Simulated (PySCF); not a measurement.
Does the structure fit the spectrum?

A compound C6H3F3O gives the data below (simulated from a calculation) and was assigned the structure `C=C(C#CC(F)(F)F)C=O`.

$^{13}$C{$^{1}$H} NMR (computed): δ 184.1 (C), 169.9 (C), 159.5 (CH), 147.4 (C), 131.1 (C), 52.3 (CH2).

$^{1}$H NMR (400 MHz, computed): δ 8.35 (m, 1H), 3.40 (m, 2H).

Single conformer, rapidly exchanging positions averaged, gas phase, relativity neglected. NMR shieldings at PBE0/pcSseg-1/GIAO; GFN2-xTB geometry; PySCF 2.14.0 with density-fitted response routines.

Referencing at the same level of theory: $^{1}$H, $^{13}$C vs TMS.

Question: Compare with the shifts computed for the proposed structure, pairing carbons in order of shift.

Answer: Mapped SMILES: `[CH2:1]=[C:2]([C:3]#[C:4][C:5]([F:6])([F:7])[F:8])[CH:9]=[O:10]` (H(Xn): hydrogen on atom n).

```tsv
atom	computed for proposal	given list	difference
C9	190.7	184.1	+6.6
C1	150.2	169.9	-19.7
C2	130.8	159.5	-28.7
C5	124.3	147.4	-23.1
C3	92.4	131.1	-38.7
C4	88.2	52.3	+35.9
```

The rms difference is 27.6 ppm and the largest -38.7 ppm at C3 (alkyne carbon). The carbon types in order of shift don't match either: CH, CH2, C, C, C, C for the proposal against C, C, CH, C, C, CH2 in the data. The proposal doesn't fit.

Question: Which isomer fits?

Answer: SMILES O=C1CC=C1C(F)=C(F)F.

- Carbon types of the structure: 4 × C, 1 × CH, 1 × CH2, which accounts for all hydrogens.
- δC 184.1: ketone carbonyl carbon; low-lying n→π* states of the double bond to the heteroatom give a large paramagnetic term (-241 ppm).
- δC 169.9, 131.1: fully substituted alkene carbon.
- δC 159.5: β carbon of a C=C–C=O unit; conjugation with the carbonyl draws π density from the β position.
- δC 147.4: α carbon of a C=C–C=O unit; the olefinic region.

Other isomers checked: FC(F)=C(F)c1ccco1 (rms 29.7 ppm); CC(=O)C#CC(F)=C(F)F (rms 29.7 ppm).

The data come from this structure; uniqueness wasn't tested.

Splittings by $^{19}$F in the carbon and heteronuclear signals aren't shown, as no couplings were computed. Shifts are as computed. Against solution values, carbons near 30 ppm lie about +3 ppm off and those near 130 ppm about +5 ppm. Of 1211 compounds with measured shifts, 218 miss one by over three times the rms of a fit or turn the order of signals round; such compounds aren't used in these exercises. Multiplicities follow the n + 1 count of equivalent neighbours, as no J values were calculated; m marks all less simple cases, F and P coupling included.

Timing: 4 timed runs behind this (PBE0/pcSseg-1 NMR shielding; inputs of 13 atoms) needed 25 to 38 s of wall time each, on one thread of Arm Neoverse V1 (where recorded). Some hosts were shared, so the times are rough.
